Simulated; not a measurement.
Pr+, configuration [Xe] 4f3.25 6s0.75 (fractional occupations, a model configuration). Method: Dirac Kohn-Sham, LDA (Slater exchange, VWN5 correlation), spin-unpolarised, spherical densities, finite nucleus; open shells are shared between the two j in proportion to 2j + 1; Fermi nuclear charge, rms radius 4.8919 fm; computed with a radial shooting solver on a logarithmic mesh with Libxc functionals.

Spin-orbit splittings of the eigenvalues, e(l+1/2) - e(l-1/2), with zeta = 2 splitting/(2l+1) and mean radii in bohr:

| shell | occ. | splitting (eV) | zeta (eV) | <r> j=l-1/2 | <r> j=l+1/2 |
|---|---|---|---|---|---|
| 2p | 6 | 481.6 | 321.1 | 0.08608 | 0.09239 |
| 3p | 6 | 95.38 | 63.59 | 0.2619 | 0.2743 |
| 3d | 10 | 20.58 | 8.233 | 0.2453 | 0.2492 |
| 4p | 6 | 20.65 | 13.76 | 0.6407 | 0.6690 |
| 4d | 10 | 3.616 | 1.446 | 0.7228 | 0.7330 |
| 4f | 3.25 | 0.3316 | 0.09474 | 1.214 | 1.241 |
| 5p | 6 | 2.787 | 1.858 | 1.714 | 1.807 |
| 5d | 0 | 0.1844 | 0.07375 | 2.959 | 3.020 |
| 5f | 0 | 0.002781 | 0.0007945 | 11.21 | 11.25 |
| 6p | 0 | 0.2828 | 0.1885 | 5.021 | 5.230 |

The calculation behind this took 0.19 s (wall time) on one thread of Intel Xeon Platinum 8375C. The host was shared with other jobs, which can slow a run.
